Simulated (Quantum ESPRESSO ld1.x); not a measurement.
Input file for ld1.x (Quantum ESPRESSO 7.5):

```
 &input
    atom='Pd',
    iswitch=1,
    rel=2,
    dft='REVPBE',
    config='[Kr] 4d7',
    rel_dist='energy',
    verbosity='high',
    lsmall=.true.,
    prefix='ld1',
    max_out_wfc=37,
    file_charge='ld1.rho',
 /
```

Command: `OMP_NUM_THREADS=1 ld1.x < ld1.in > ld1.out`

Output:

```
     Program LD1 v.7.5 starts

     --------------------------- All-electron run ----------------------------

     dirac relativistic calculation

     atomic number is 46.00
     dft =REVPBE   lsd =0 sic =0 latt =0  beta=0.20 tr2=1.0E-14
     Exchange-correlation= REVPBE
                           (   1   4   4   4   0   0   0)
     mesh =2055 r(mesh) =  99.81901 a.u. xmin = -8.00 dx = 0.00800
     1 Ry =  13.60569312 eV, c = 137.03599908

     n l j   nl                  e(Ry)          e(Ha)          e(eV)
     Spin orbit split results
     1 0 0.5 1S 1( 2.00)   -1778.308936305    -889.154468153 -24195.1256652
     2 0 0.5 2S 1( 2.00)    -262.190364753    -131.095182377  -3567.2816426
     2 1 0.5 2P 1( 2.00)    -243.386132570    -121.693066285  -3311.4370301
     2 1 1.5 2P 1( 4.00)    -231.671945238    -115.835972619  -3152.0573921
     3 0 0.5 3S 1( 2.00)     -49.773092994     -24.886546497   -677.1974291
     3 1 0.5 3P 1( 2.00)     -42.356792560     -21.178396280   -576.2935213
     3 1 1.5 3P 1( 4.00)     -40.314180941     -20.157090471   -548.5023744
     4 0 0.5 4S 1( 2.00)      -9.250702932      -4.625351466   -125.8622253
     4 1 0.5 4P 1( 2.00)      -6.939002533      -3.469501267    -94.4099390
     4 1 1.5 4P 1( 4.00)      -6.602837240      -3.301418620    -89.8361772
     3 2 1.5 3D 1( 4.00)     -27.199521264     -13.599760632   -370.0683394
     3 2 2.5 3D 1( 6.00)     -26.792168982     -13.396084491   -364.5260293
     4 2 1.5 4D 1( 4.00)      -3.075284299      -1.537642150    -41.8413744
     4 2 2.5 4D 1( 3.00)      -3.033055348      -1.516527674    -41.2668203
     Averaged results
     1 0     1S 1( 2.00)   -1778.308936305    -889.154468153 -24195.1256652
     2 0     2S 1( 2.00)    -262.190364753    -131.095182377  -3567.2816426
     2 1     2P 1( 6.00)    -235.576674349    -117.788337174  -3205.1839381
     3 0     3S 1( 2.00)     -49.773092994     -24.886546497   -677.1974291
     3 1     3P 1( 6.00)     -40.995051481     -20.497525740   -557.7660900
     4 0     4S 1( 2.00)      -9.250702932      -4.625351466   -125.8622253
     4 1     4P 1( 6.00)      -6.714892337      -3.357446169    -91.3607645
     3 2     3D 1(10.00)     -26.955109895     -13.477554947   -366.7429533
     4 2     4D 1( 7.00)      -3.049946928      -1.524973464    -41.4966419

     final scf error:  3.1E-15 reached in  21 iterations

     Etot =  -10089.670399 Ry,   -5044.835199 Ha, -137276.959158 eV

     Ekin =   10539.490270 Ry,    5269.745135 Ha,  143397.070284 eV
     Encl =  -24329.391459 Ry,  -12164.695729 Ha, -331018.234055 eV
     Eh   =    3986.490286 Ry,    1993.245143 Ha,   54238.963472 eV
     Exc  =    -286.259496 Ry,    -143.129748 Ha,   -3894.758859 eV

     normalization and overlap integrals

     s(1S/1S) =  1.000000  <r> =   0.0318  <r2> =    0.0014  r(max) =   0.0207
     LC norm =  0.97164854 + SC norm =  0.02835146 =  1.00000000
     s(1S/2S) =  0.000000
     s(1S/3S) = -0.000000
     s(1S/4S) =  0.000000
     s(2S/2S) =  1.000000  <r> =   0.1380  <r2> =    0.0225  r(max) =   0.1166
     LC norm =  0.99408859 + SC norm =  0.00591141 =  1.00000000
     s(2S/3S) =  0.000000
     s(2S/4S) =  0.000000
     s(2P/2P) =  1.000000  <r> =   0.1171  <r2> =    0.0169  r(max) =   0.0910
     LC norm =  0.99407733 + SC norm =  0.00592267 =  1.00000000
     s(2P/3P) =  0.000000
     s(2P/4P) =  0.000000
     s(2P/2P) =  1.000000  <r> =   0.1221  <r2> =    0.0182  r(max) =   0.0947
     LC norm =  0.99430700 + SC norm =  0.00569300 =  1.00000000
     s(2P/3P) =  0.000000
     s(2P/4P) =  0.000000
     s(3S/3S) =  1.000000  <r> =   0.3789  <r2> =    0.1644  r(max) =   0.3407
     LC norm =  0.99835185 + SC norm =  0.00164815 =  1.00000000
     s(3S/4S) =  0.000000
     s(3P/3P) =  1.000000  <r> =   0.3711  <r2> =    0.1602  r(max) =   0.3274
     LC norm =  0.99840765 + SC norm =  0.00159235 =  1.00000000
     s(3P/4P) =  0.000000
     s(3P/3P) =  1.000000  <r> =   0.3819  <r2> =    0.1695  r(max) =   0.3380
     LC norm =  0.99846953 + SC norm =  0.00153047 =  1.00000000
     s(3P/4P) =  0.000000
     s(4S/4S) =  1.000000  <r> =   0.9384  <r2> =    0.9965  r(max) =   0.8482
     LC norm =  0.99958653 + SC norm =  0.00041347 =  1.00000000
     s(4P/4P) =  1.000000  <r> =   1.0048  <r2> =    1.1532  r(max) =   0.8899
     LC norm =  0.99963928 + SC norm =  0.00036072 =  1.00000000
     s(4P/4P) =  1.000000  <r> =   1.0334  <r2> =    1.2199  r(max) =   0.9115
     LC norm =  0.99965594 + SC norm =  0.00034406 =  1.00000000
     s(3D/3D) =  1.000000  <r> =   0.3555  <r2> =    0.1509  r(max) =   0.2812
     LC norm =  0.99858415 + SC norm =  0.00141585 =  1.00000000
     s(3D/4D) = -0.000000
     s(3D/3D) =  1.000000  <r> =   0.3589  <r2> =    0.1537  r(max) =   0.2835
     LC norm =  0.99860228 + SC norm =  0.00139772 =  1.00000000
     s(3D/4D) = -0.000000
     s(4D/4D) =  1.000000  <r> =   1.2974  <r2> =    1.9868  r(max) =   1.0527
     LC norm =  0.99977730 + SC norm =  0.00022270 =  1.00000000
     s(4D/4D) =  1.000000  <r> =   1.3104  <r2> =    2.0268  r(max) =   1.0612
     LC norm =  0.99978123 + SC norm =  0.00021877 =  1.00000000

     LC charge = 42.86573260 + SC charge =  0.13426740 = 43.00000000

     ------------------------ End of All-electron run ------------------------
```

Run on one thread of a shared host, so times are rough (Intel(R) Xeon(R) Processor @ 2.60GHz): 0.71 s of CPU time, 0.76 s wall, 21 iterations on 2055 mesh points.
